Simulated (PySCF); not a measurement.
**Spin-rotation constants: `C=CC[P@@](C)(P)=S`, C4H10P2S**

Molfile (atoms numbered from 1):
```
C4H10P2S
     RDKit          3D

 17 16  0  0  0  0  0  0  0  0999 V2000
   -2.3533   -0.5580    0.6299 C   0  0  0  0  0  0  0  0  0  0  0  0
   -1.1397   -1.0805    0.6218 C   0  0  0  0  0  0  0  0  0  0  0  0
   -0.2442   -1.0919   -0.5641 C   0  0  0  0  0  0  0  0  0  0  0  0
    1.1053    0.1796   -0.3979 P   0  0  1  0  0  5  0  0  0  0  0  0
    0.1864    1.7703   -0.4530 C   0  0  0  0  0  0  0  0  0  0  0  0
    1.6915    0.0349    1.7212 P   0  0  0  0  0  0  0  0  0  0  0  0
    2.5041    0.0259   -1.7460 S   0  0  0  0  0  0  0  0  0  0  0  0
   -2.7894   -0.1244   -0.2556 H   0  0  0  0  0  0  0  0  0  0  0  0
   -2.9636   -0.5528    1.5160 H   0  0  0  0  0  0  0  0  0  0  0  0
   -0.7255   -1.5167    1.5242 H   0  0  0  0  0  0  0  0  0  0  0  0
    0.2577   -2.0565   -0.6865 H   0  0  0  0  0  0  0  0  0  0  0  0
   -0.7786   -0.8552   -1.4887 H   0  0  0  0  0  0  0  0  0  0  0  0
   -0.6117    1.7730    0.2870 H   0  0  0  0  0  0  0  0  0  0  0  0
    0.8884    2.5782   -0.2487 H   0  0  0  0  0  0  0  0  0  0  0  0
   -0.2195    1.9022   -1.4553 H   0  0  0  0  0  0  0  0  0  0  0  0
    2.3350   -1.1766    1.4734 H   0  0  0  0  0  0  0  0  0  0  0  0
    2.8502    0.7607    1.4605 H   0  0  0  0  0  0  0  0  0  0  0  0
  1  2  2  0
  2  3  1  0
  3  4  1  0
  4  5  1  0
  4  6  1  1
  4  7  2  0
  1  8  1  0
  1  9  1  0
  2 10  1  0
  3 11  1  0
  3 12  1  0
  5 13  1  0
  5 14  1  0
  5 15  1  0
  6 16  1  0
  6 17  1  0
M  END
```

Computed, not measured: GIAO B97-2/pcSseg-1 magnetisability, rotational g tensor and spin-rotation constants, non-relativistic, gas phase in PySCF. Geometry: GFN2-xTB.

Task: Give the nuclear spin-rotation constants along the inertial axes (H = +C I·J) beside the isotropic shieldings.

Result: Rotational constants 1.8830, 1.0625, 0.8728 GHz. A star marks the isotopologue with that one atom substituted, in its own axes.
```tsv
atom	isotope	Caa (kHz)	Cbb (kHz)	Ccc (kHz)	mean (kHz)	σ (ppm)
P4	31P	2.501	1.832	1.609	1.981	298.6
P6	31P	2.508	1.028	1.295	1.610	450.3
H8	1H	-0.194	0.052	-0.068	-0.070	26.5
H9	1H	0.069	-0.060	-0.096	-0.029	26.4
H10	1H	-0.181	0.056	-0.069	-0.064	25.9
H11	1H	-0.194	-0.125	0.034	-0.095	29.0
H12	1H	-0.212	0.045	-0.099	-0.089	29.1
H13	1H	0.009	-0.109	-0.085	-0.061	29.8
H14	1H	-0.127	-0.102	-0.036	-0.088	30.3
H15	1H	-0.238	0.019	-0.088	-0.102	30.5
H16	1H	-0.203	-0.112	0.022	-0.098	29.0
H17	1H	0.015	-0.099	-0.091	-0.058	29.1
C1	13C*	0.615	0.399	0.173	0.396	63.1
C2	13C*	0.660	0.432	0.186	0.426	48.9
C3	13C*	0.315	0.221	0.178	0.238	134.8
C5	13C*	0.300	0.157	0.125	0.194	162.9
S7	33S*	0.480	0.158	0.187	0.275	609.2
```
For the geometry as given, no vibrational averaging.

Task: How do the rotational constants and the g tensor change when H8, H9, H10, H11, H12, H13, H14, H15, H16, H17 are replaced by deuterium?

Result: Constants 1.6280, 0.9450, 0.7950 GHz; g -0.0128, -0.0105, -0.0090, against -0.0144, -0.0116, -0.0099 before.

Timing: the PySCF run behind this (17 atoms in its input) took 35 s (wall time) on one thread of Arm Neoverse V1, with a peak memory of 0.85 GiB. The host was shared, so the time is rough.
